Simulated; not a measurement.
All-electron atom: the selenium ion Se11+ in [Ne] 3s1 3p6 3d6 (not the ground configuration). Calculated with a radial shooting solver on a logarithmic mesh with Libxc functionals: scalar-relativistic Kohn-Sham, BLYP, spin-polarised, spherical densities, finite nucleus; open shells are filled with parallel spins first; Fermi nuclear charge, rms radius 4.14 fm.

Normalised radial functions P(r) = r R(r), r in bohr:

| r | 2p up | 3s up |
|---|---|---|
| 0.002064 | 0.0057 | 0.1109 |
| 0.002327 | 0.0071 | 0.1235 |
| 0.002603 | 0.0087 | 0.1363 |
| 0.002911 | 0.0107 | 0.1502 |
| 0.003256 | 0.0132 | 0.1654 |
| 0.003642 | 0.0162 | 0.1818 |
| 0.004074 | 0.0199 | 0.1995 |
| 0.004593 | 0.0248 | 0.2199 |
| 0.005138 | 0.0305 | 0.2403 |
| 0.005747 | 0.0374 | 0.2620 |
| 0.006428 | 0.0459 | 0.2848 |
| 0.00719 | 0.0562 | 0.3086 |
| 0.008042 | 0.0688 | 0.3331 |
| 0.009067 | 0.0853 | 0.3600 |
| 0.01014 | 0.1041 | 0.3851 |
| 0.01134 | 0.1268 | 0.4096 |
| 0.01269 | 0.1542 | 0.4330 |
| 0.01419 | 0.1871 | 0.4544 |
| 0.01587 | 0.2264 | 0.4727 |
| 0.01775 | 0.2731 | 0.4868 |
| 0.02002 | 0.3327 | 0.4956 |
| 0.02239 | 0.3984 | 0.4963 |
| 0.02504 | 0.4751 | 0.4880 |
| 0.02801 | 0.5637 | 0.4687 |
| 0.03133 | 0.6653 | 0.4368 |
| 0.03505 | 0.7805 | 0.3903 |
| 0.03951 | 0.9192 | 0.3227 |
| 0.0442 | 1.0624 | 0.2420 |
| 0.04943 | 1.2177 | 0.1440 |
| 0.05529 | 1.3827 | 0.0293 |
| 0.06185 | 1.5539 | -0.0997 |
| 0.06917 | 1.7263 | -0.2395 |
| 0.07799 | 1.9052 | -0.3947 |
| 0.08724 | 2.0585 | -0.5363 |
| 0.09758 | 2.1895 | -0.6649 |
| 0.1091 | 2.2887 | -0.7690 |
| 0.1221 | 2.3468 | -0.8363 |
| 0.1365 | 2.3559 | -0.8544 |
| 0.154 | 2.3047 | -0.8074 |
| 0.1722 | 2.1981 | -0.6937 |
| 0.1926 | 2.0371 | -0.5106 |
| 0.2154 | 1.8291 | -0.2629 |
| 0.241 | 1.5860 | 0.0369 |
| 0.2695 | 1.3234 | 0.3688 |
| 0.3015 | 1.0586 | 0.7062 |
| 0.3399 | 0.7912 | 1.0397 |
| 0.3802 | 0.5715 | 1.2930 |
| 0.4252 | 0.3898 | 1.4645 |
| 0.4756 | 0.2494 | 1.5388 |
| 0.532 | 0.1488 | 1.5129 |
| 0.595 | 0.0821 | 1.3968 |
| 0.6709 | 0.0395 | 1.1971 |
| 0.7504 | 0.0180 | 0.9707 |
| 0.8394 | 0.0074 | 0.7365 |
| 0.9388 | 0.0027 | 0.5205 |
| 1.05 | 0.0009 | 0.3408 |
| 1.175 | 0.0002 | 0.2053 |
| 1.324 | 0.0000 | 0.1078 |
| 1.481 | 0.0000 | 0.0533 |
| 1.657 | 0.0000 | 0.0236 |
| 1.853 | 0.0000 | 0.0092 |

2p up: eigenvalue -1715.0 eV, 0 radial nodes, <r> = 0.171 bohr, 90 % of the charge inside 0.279 bohr. 3s up: eigenvalue -483.37 eV, 2 radial nodes at r = 0.0568, 0.238 bohr, <r> = 0.542 bohr, 90 % of the charge inside 0.797 bohr.

Timing: the run behind this took 0.2 s (wall time) on one thread (processor not recorded).
